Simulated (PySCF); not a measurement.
# [Pm(MeCN)]3+ at several levels of theory

Computed with PySCF 2.14.0 (density fitting, no spin-orbit coupling) at the geometry relaxed with PBE0:

```xyz
7
[Pm(MeCN)]3+ (singlet in the valence; each metal's 4f electrons, 4 of them, lie in its core potential, out of spins and levels)
Pm    0.0000    0.0000   -0.5324
N     0.0000    0.0000    1.6635
C     0.0000    0.0000    2.8511
C    -0.0001    0.0000    4.2522
H    -1.0491    0.0000    4.6330
H     0.5244   -0.9085    4.6330
H     0.5244    0.9084    4.6330
```

```tsv
level	basis	state	HOMO (eV)	gap (eV)	charge on Pm1 (e)	population of f-type functions on Pm1 (polarisation alone where 4f lies in the core)	dipole about the centre of mass (D)	largest force component (eV/Å)
PBE0	Pm lcecp-1-SVP with ECP50, N def2-SVP, C def2-SVP, H def2-SVP	singlet	-24.03	5.59	2.37	0.03	4.78	0.00
revPBE	the same	singlet	-22.81	3.51	2.30	0.03	5.58	1.59
PBE	the same	singlet	-22.85	3.51	2.29	0.03	5.68	1.51
```

In the lcecp rows the 4f levels are missing from HOMO and gap, and the state counts the valence alone.

Charges are Mulliken's, which hang on the basis. The relaxation used the grid (50, 194), these runs (75, 302) or, all-electron (x2c bases, spin-free X2C Hamiltonian), (99, 590).

Q: What does PBE0 with Pm lcecp-1-TZVP with ECP50, N def2-TZVP, C def2-TZVP, H def2-TZVP give here?

A: state singlet, HOMO (eV) -23.99, gap (eV) 5.62, charge on Pm1 (e) 2.47, population of f-type functions on Pm1 (polarisation alone where 4f lies in the core) 0.03, dipole about the centre of mass (D) 4.85, largest force component (eV/Å) 0.74. Time: 12 s on 2 threads of Arm Neoverse V1, with other jobs on the host, from free ions and atoms.

In the first row's basis the gap widens with exact exchange: 3.5 eV for revPBE, PBE (none); 5.6 eV for PBE0 (a fixed share).

An lcecp potential fixes the number of 4f electrons, so in runs with it no electron can move into or out of that shell.
